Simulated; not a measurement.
Reactions of C₂H₈FNSi, SMILES `FCNC[SiH3]`.

Computed with an electronic-structure code on PBE0-D4/def2-TZVP structures; ΔE is electronic, products minus reactants. CCSD(T)/CBS is the MP2 limit (def2-TZVPP, def2-QZVPP) plus CCSD(T) − MP2 in def2-TZVPP, frozen cores. This one scheme is used for every species. DFT in def2-TZVPP. B3LYP here is the variant with VWN-RPA as its local correlation; programs differ in this. Elements past krypton have def2 core potentials. For Br, Ga, Sc, Sn outer-core shells are correlated without core-valence functions, which leaves a few kJ/mol of doubt a bond. Scalar relativity is left out up to krypton. One conformer a species, not always the lowest.

| reaction | r2SCAN-D4 (kcal/mol) | PBE-D4 (kcal/mol) | B3LYP-D4 (kcal/mol) |
| --- | --- | --- | --- |
| `FCNC[SiH3]` + `C=COC` → `C=C([SiH3])OC` + `CNCF` | -1.8 | -1.8 | -2.2 |
| `FCNC[SiH3]` + `[CH3][GaH2]` → `[SiH3]C[CH2][GaH2]` + `NCF` | -6.8 | -7.2 | -5.6 |
| `FCNC[SiH3]` + `[OH][Sn][F]` → `[F][Sn][O][SiH3]` + `CNCF` | -29.4 | -26.4 | -30.8 |
| `FCNC[SiH3]` + `OB[SiH3]` → `FCOB[SiH3]` + `NC[SiH3]` | 9.2 | 9.7 | 9.0 |
| `FCNC[SiH3]` + `[OH][Al]([Cl])[Br]` → `[SiH3][O][Al]([Cl])[Br]` + `CNCF` | -28.5 | -25.0 | -29.6 |
| `FCNC[SiH3]` + `[OH][Sc]([Cl])[Cl]` → `[SiH3][O][Sc]([Cl])[Cl]` + `CNCF` | -28.9 | -25.9 | -29.5 |
| `FCNC[SiH3]` + `[OH][AlH2]` → `[AlH2][O]C[SiH3]` + `NCF` | 7.1 | 6.8 | 6.1 |
| `FCNC[SiH3]` + `CC1BO1` → `[SiH3]C1BO1` + `CCNCF` | 0.0 | 0.3 | 0.0 |
| `FCNC[SiH3]` + `[OH][Sn][Cl]` → `[SiH3][O][Sn][Cl]` + `CNCF` | -29.4 | -26.5 | -30.9 |
| `FCNC[SiH3]` + `CO[Si]Br` → `[SiH3]O[Si]Br` + `CCNCF` | -38.2 | -35.1 | -38.3 |

Task: Give the CCSD(T)/CBS values in the same order. (Best estimate.)

Result: The calculation gave: -1.9, -7.3, -30.2, 9.2, -29.1, -29.7, 8.3, -0.3, -30.3, -40.1 kcal/mol.

Largest T1 diagnostic: 0.018, for `[OH][Sn][F]`.

Wall-clock times of runs on species here (4 to 13 atoms): PBE-D4/def2-TZVPP single point (25 runs), 0.65 to 12 s each; r2SCAN-D4/def2-TZVPP single point (25 runs), 1.3 to 10 s each; MP2/def2-QZVPP single point (21 runs), 3.2 to 40 s each; PBE0-D4/def2-TZVP vibrational analysis (23 runs), 15 s to 6.8 min each. They ran on 2 to 4 threads of various AMD EPYC and Arm Neoverse processors (where recorded). Some hosts were shared with other jobs. The program was a development build.
